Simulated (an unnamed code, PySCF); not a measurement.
Gas-phase reaction 2 R1 + R2 → P1, each structure at its B3LYP-D3(BJ)/def2-TZVP stationary point, reached from a drawn start (curvature not checked).
R1, H2O (SMILES O) (charge 0, multiplicity 1):
```
atom   x (Å)    y (Å)    z (Å)
----  ------  -------  -------
O     0.0000   0.0000   0.3896
H     0.0000   0.7650  -0.1949
H     0.0000  -0.7650  -0.1949
```
R2: CH2O3 (SMILES O=C(O)O), charge 0, multiplicity 1.
P1, CH6O5 (SMILES O.O.O=C(O)O) (charge 0, multiplicity 1, Z-matrix in Å and degrees):
```
O
H 1 1.0059
C 1 1.3220 2 106.96
O 3 1.2111 1 126.21 2 -0.20
O 3 1.3434 4 123.87 1 179.30
H 5 0.9673 3 106.51 4 1.21
O 2 1.6514 1 163.34 3 49.28
H 7 0.9682 2 94.08 1 -52.88
H 7 0.9743 8 105.66 2 -97.09
O 9 1.9489 7 145.45 8 100.87
H 10 0.9623 9 134.30 7 -132.58
H 10 0.9661 11 106.44 9 -126.34
```

P less R. No zero-point or thermal terms. One arrangement of each flexible species, with no search for the lowest. No counterpoise correction.

Cores are frozen in the correlated methods.

Codes used: unnamed code (Gaussian orbitals); PySCF for the D3/D4 terms. No computed number here is a measurement.

Total energies in hartree:

```tsv
structure	PBE/def2-TZVPPD	B3LYP-D3(BJ)/def2-TZVPPD	CCSD(T)/aug-cc-pVDZ
R1	-76.383563	-76.470022	-76.273845
R2	-264.858425	-265.136467	-264.452503
P1	-417.651472	-418.103819	-417.028335
```

Problem. Work out the reaction energy at each level in kcal/mol (1 hartree = 627.50947 kcal/mol), and say how far PBE/def2-TZVPPD lies from CCSD(T)/aug-cc-pVDZ.

Solution. 
- PBE/def2-TZVPPD: (-417.651472) − (-264.858425) − 2 × (-76.383563) = -0.025921 hartree = -16.27 kcal/mol
- B3LYP-D3(BJ)/def2-TZVPPD: (-418.103819) − (-265.136467) − 2 × (-76.470022) = -0.027308 hartree = -17.14 kcal/mol
- CCSD(T)/aug-cc-pVDZ: (-417.028335) − (-264.452503) − 2 × (-76.273845) = -0.028142 hartree = -17.66 kcal/mol
PBE/def2-TZVPPD less CCSD(T)/aug-cc-pVDZ: 1.39 kcal/mol. CCSD(T)/aug-cc-pVDZ is the level counted from, the highest shown, and no exact or measured value.

The unnamed code is a quantum-chemistry and plane-wave program.
